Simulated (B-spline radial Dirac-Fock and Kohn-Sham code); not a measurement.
## Elastic scattering of 88.8 keV electrons by atomic dubnium

Calculated with a B-spline atomic structure program, using relativistic (Dirac) partial waves in the static field of the Dirac-Fock atom with Furness-McCarthy exchange, without polarisation or absorption potentials.

The run's input, task.json:

```json
{"items": [{
  "Z": 105,
  "q": 0,
  "cfg": [[1, 0, 2], [2, 0, 2], [2, 1, 6], [3, 0, 2], [3, 1, 6], [3, 2, 10], [4, 0, 2], [4, 1, 6], [4, 2, 10], [4, 3, 14], [5, 0, 2], [5, 1, 6], [5, 2, 10], [5, 3, 14], [6, 0, 2], [6, 1, 6], [6, 2, 3], [7, 0, 2]],
  "A": 268,
  "rrms": 5.9599,
  "do": "elastic",
  "energies": [[88800.0, 0]],
  "theta": [0, 10, 20, 30, 40, 50, 60, 70, 80, 90, 100, 110, 120, 130, 140, 150, 160, 170, 180]
}]}
```

Launch: `python xray2_run.py task.json out`

```
θ (°)  dσ/dΩ (Å²/sr)  Sherman function
    0            257             0.000
   10          0.126             0.000
   20         0.0131            -0.004
   30        0.00311             0.016
   40        0.00111             0.076
   50       0.000519             0.138
   60       0.000304             0.132
   70       0.000209             0.031
   80       0.000161            -0.134
   90       0.000133            -0.315
  100       0.000115            -0.472
  110       0.000104            -0.579
  120       9.62e-05            -0.626
  130       9.13e-05            -0.612
  140       8.81e-05            -0.547
  150       8.62e-05            -0.441
  160       8.51e-05            -0.308
  170       8.45e-05            -0.158
  180       8.43e-05             0.000
```

The total elastic cross section is 0.329 Å², the first transport cross section 0.00282 Å² and the second, weighted with (3/2) sin²θ, 0.00559 Å². The mean deflection is ⟨1 − cos θ⟩ = 0.00857, and 0.19 % of the collisions scatter beyond 90°.
